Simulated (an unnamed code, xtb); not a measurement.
One start relaxed at several levels (xtb for GFN2-xTB, else the unnamed code in def2-TZVP; correlated levels with the program's default frozen cores; the unnamed code runs restricted): [C2H7Si]+ (intended: bonds 6 C–H, 2 C–Si, 1 H–Si), reference geometry (rough xTB geometry).

```xyz
10

C     -0.0727    -1.0571     1.2738
Si     0.6045    -0.2248    -0.2615
C     -0.2870     1.1903    -1.1101
H     -1.0429    -1.5174     1.0843
H      0.5956    -1.8390     1.6458
H     -0.2130    -0.3371     2.0813
H      1.8597    -0.6940    -0.8225
H     -0.8287     0.8481    -1.9927
H      0.4028     1.9661    -1.4487
H     -1.0184     1.6648    -0.4497
```
Charge +1, spin multiplicity 1.

MP2 started from the saddle point (about Cs symmetry) reached with B3LYP (VWN5)/def2-TZVP; the other levels started from the geometry above (about C1). A relaxation tends to keep any symmetry its start has; saddle points are then followed down their imaginary modes, and whether a run stops on one can hang on numerical noise. Bonds are judged by distance (1.2 times the sum of covalent radii, 1.32 for bridging hydrogen, 1.5 where pieces are held stiffly; atoms across a flat four-ring of two O, N, S or halogen bridges, and doubly bridged s-block atoms, are not joined).

```
level                                                                                        first stationary point  lowering from it (kcal/mol)  final structure  point group  C–Si bonds (Å)   C–H bonds (Å)  Si–H bonds (Å)  lowest mode (cm⁻¹)  rough cost (core-s, shared machine)
------------  -----------------------------------------------------------------------------------------------------  ---------------------------  ---------------  -----------  --------------  --------------  --------------  ------------------  -----------------------------------
GFN2-xTB      probably a shallow saddle point (32i cm⁻¹; another run reaches a lower structure with the same bonds)                          0.0       same bonds           C1           1.874  1.092 to 1.093           1.455                  26                                    -
PBE                                                                                                         minimum                          0.0       same bonds           C2           1.824  1.097 to 1.108           1.487                  48                                  200
B3LYP (VWN5)                                                                           first-order saddle, 68i cm⁻¹                          0.2       same bonds          C2v           1.821  1.089 to 1.098           1.472                  38                                  500
MP2                                                                                    first-order saddle, 69i cm⁻¹                          0.1       same bonds          C2v           1.816  1.089 to 1.097           1.467                  23       900 (from a pre-relaxed start)
```
